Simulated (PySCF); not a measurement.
## Nuclear quadrupole coupling in MePhSiClSeBu

MePhSiClSeBu, C11H17ClSeSi.
Geometry (PBE0-D3(BJ)/def2-SVP, Å), atoms numbered from 1 in this order:
```xyz
31
C11H17ClSeSi angstrom
C      2.1088    1.9192   -0.7802
C      2.3643    0.5827   -0.1040
C      2.0654   -0.6002   -1.0108
C      2.1875   -1.9661   -0.3624
Se     0.9888   -2.3118    1.1721
Si    -0.9939   -1.9235    0.1369
C     -2.3268   -2.7274    1.1638
Cl    -0.9751   -2.8052   -1.7588
C     -1.3214   -0.0941   -0.1211
C     -1.0953    0.7923    0.9435
C     -1.3636    2.1527    0.8105
C     -1.8576    2.6496   -0.3956
C     -2.0837    1.7828   -1.4639
C     -1.8191    0.4208   -1.3262
H      2.3363    2.7617   -0.1098
H      2.7244    2.0390   -1.6867
H      1.0522    2.0096   -1.0791
H      3.4117    0.5209    0.2419
H      1.7411    0.5016    0.8020
H      2.7548   -0.5853   -1.8754
H      1.0568   -0.4879   -1.4432
H      1.9910   -2.7685   -1.0863
H      3.1916   -2.1250    0.0604
H     -3.3109   -2.5428    0.7068
H     -2.3321   -2.2983    2.1780
H     -2.1624   -3.8120    1.2389
H     -0.6848    0.4155    1.8856
H     -1.1769    2.8298    1.6476
H     -2.0613    3.7177   -0.5046
H     -2.4662    2.1695   -2.4117
H     -1.9899   -0.2524   -2.1705
```

Field gradients from the PBE0/pcSseg-1 density (PySCF, non-relativistic), principal values in atomic units, ordered |Vxx| ≤ |Vyy| ≤ |Vzz|:

```json
{"atom": "Cl8", "Vxx": "-1.0049", "Vyy": "-1.1323", "Vzz": "2.1372"}
```

**Question.** Find the asymmetry η = (Vxx − Vyy)/Vzz and the couplings χ = eQV/h (234.96 MHz × Q in barn × V in au), with Q(35Cl) = −0.0817 b.

**Answer.** 
| atom | environment | nucleus | η | χzz (MHz) | χxx (MHz) | χyy (MHz) |
| --- | --- | --- | --- | --- | --- | --- |
| Cl8 | silicon-bound chlorine | 35Cl | 0.06 | -41.03 | 19.29 | 21.74 |

**Question.** What is Vzz at Cl8 in SI units (1 au = 9.71736 × 10²¹ V/m²)?

**Answer.** 2.1372 au = 20.768 × 10²¹ V/m².

**Question.** And the gradient at the other heavy atoms, for which no coupling is worked out here?

**Answer.** 
| atom | environment | Vzz (au) | η |
| --- | --- | --- | --- |
| C1 | methyl carbon | 0.043 | 0.51 |
| C2 | chain CH2 carbon | -0.059 | 0.51 |
| C3 | chain CH2 carbon | 0.073 | 0.51 |
| C4 | sp3 carbon bound to selenium | 0.336 | 0.14 |
| Se5 | selenium bonded to C and Si | -4.700 | 0.69 |
| Si6 | chlorine-bound silicon | 0.719 | 0.80 |
| C7 | Si-methyl carbon | -0.039 | 0.60 |
| C9 | substituted aromatic carbon | 0.314 | 0.06 |
| C10 | aromatic CH carbon | 0.333 | 0.09 |
| C11 | aromatic CH carbon | 0.318 | 0.18 |
| C12 | aromatic CH carbon | 0.340 | 0.17 |
| C13 | aromatic CH carbon | 0.320 | 0.18 |
| C14 | aromatic CH carbon | 0.346 | 0.04 |

Were the hydrogens deuterons (Q(2H) = 0.00286 b), χzz would run from 188 kHz (H21 and H20) to 204 kHz (H28, H29 and H30).

Isolated species at its PBE0-D3(BJ)/def2-SVP geometry (one conformer only). The calculation is non-relativistic, for selenium too. These gradients aren't converged with respect to the basis.

These values come from a run that also computed NMR shieldings. On 2 threads of an Intel Xeon Platinum 8259CL at 2.50 GHz, no GPU (shared host), this took 2.3 min wall, 5.2 min CPU and 2.9 GiB of memory at its peak.
